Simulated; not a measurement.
`[F][SnH][O][SiH3]` radical. Total charge 0; spin multiplicity 2. Sn takes the def2 core potential.

```csv
atom,x (Å),y (Å),z (Å)
F1,-0.9792,-1.3139,2.0036
Sn2,-1.8434,-0.6212,0.4246
O3,-0.3259,-0.0104,-0.6386
Si4,1.0811,0.7958,-0.3918
H5,-2.4839,-2.0028,-0.4219
H6,1.3950,1.5837,-1.6120
H7,2.1895,-0.1585,-0.1286
H8,0.9667,1.7274,0.7648
```

Question: What are the harmonic wavenumbers in cm⁻¹ at PBE0-D4/def2-TZVP (finite differences of forces, unscaled)? (Best estimate.)

Answer: the program gave: 42, 46, 89, 187, 450, 480, 498, 600, 717, 734, 952, 957, 974, 996, 1725, 2205, 2224, 2226.

Question: Is this a minimum?

Answer: Yes, all 18 modes are real.

Question: Give the ideal-gas thermochemistry at 298.15 K and 1 bar (rigid rotor, harmonic oscillator; point group C1, symmetry number 1).

Answer: Zero-point energy 96.3 kJ/mol; H(298) − E = 117.5 kJ/mol; entropy 377.4 J/(mol·K), of which translation 174.0, rotation 115.4, vibration 82.2, electronic 5.8; G(298) − E = 5.0 kJ/mol. Modes under 100 cm⁻¹ are hindered rotations or soft bends, so the harmonic entropy is rough.

Wall-clock times of runs on this molecule (8 atoms): PBE0-D4/def2-TZVP relaxation, 62 s; PBE0-D4/def2-TZVP vibrational analysis, 68 s. They ran on 4 threads of Intel Xeon 6975P-C. The hosts were shared, so the times are rough. The program was a development build.
